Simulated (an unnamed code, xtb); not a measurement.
PBE against PBE0 for CH6Cl2Si2 (SMILES [SiH3][C@H](Cl)[SiH2]Cl), multiplicity 1. Each level is taken at its own relaxed geometries (xtb for GFN2-xTB; the unnamed code for the rest; where no basis is named, def2-TZVP; DFT functionals carry a dispersion term only where D3 is named).

The structure compared is the lowest at PBE0 among those that both levels reach and that pass the checks made (modes over 15 cm⁻¹, clear bonding, no singlet with degenerate open orbitals and, where defined, T1 under 0.022 for singlets or 0.03 for open shells and <S²> within 0.1 of the pure value). Its geometry at PBE0:

```xyz
11

Si    -1.3874     0.7425    -0.4596
C      0.1942    -0.2715    -0.6512
Cl    -0.2583    -1.9518    -1.1245
Si     1.2470    -0.5123     0.8810
Cl     1.9198     1.3219     1.5329
H     -1.0258     2.1553    -0.1780
H     -2.1794     0.1866     0.6651
H     -2.1664     0.6608    -1.7197
H      0.8026     0.1354    -1.4630
H      0.4288    -1.1175     1.9543
H      2.4247    -1.3492     0.5626
```
Charge 0, spin multiplicity 1.

```
quantity                                                                                                                                 GFN2-xTB    PBE   PBE0  PBE − PBE0
---------------------------------------------------------------------------------------------------------------------------------------  --------  -----  -----  ----------
[SiH3][C@H](Cl)[SiH2]Cl (C1) above [SiH3][C@H](Cl)[SiH2]Cl (C1) [another conformation, Cl–C–Si–Cl torsions 70° against 178°] (kcal/mol)       0.4    1.3    1.2        +0.1
[SiH3][C@H](Cl)[SiH2]Cl (C1) above [SiH3][C@H](Cl)[SiH2]Cl (C1) [another conformation, Cl–C–Si–Cl torsions 64° against 178°] (kcal/mol)       1.0    1.0    1.0         0.0
mean Cl–C bond (Å)                                                                                                                          1.803  1.824  1.803      +0.021
mean Cl–Si bond (Å)                                                                                                                         2.013  2.076  2.060      +0.016
mean C–H bond (Å)                                                                                                                           1.091  1.100  1.093      +0.007
mean C–Si bond (Å)                                                                                                                          1.911  1.893  1.882      +0.012
mean Si–H bond (Å)                                                                                                                          1.460  1.492  1.482      +0.009
highest mode (cm⁻¹)                                                                                                                          2939   3013   3098         -85
harmonic zero-point energy (kcal/mol)                                                                                                       37.18  37.71  38.99       -1.28
```

Energy differences are electronic, without zero-point terms. The ab initio and DFT runs are restricted. Only some starts were tried; other isomers or loose complexes may lie lower. Modes are matched by rank, not by symmetry. 

PBE0 is itself an approximate functional, so these are differences between two approximations. Differences are taken before rounding.
Bonds are judged by distance (1.2 times the sum of covalent radii, 1.32 for bridging hydrogen, 1.5 where pieces are held stiffly; atoms across a flat four-ring of two O, N, S or halogen bridges, and doubly bridged s-block atoms, are not joined).
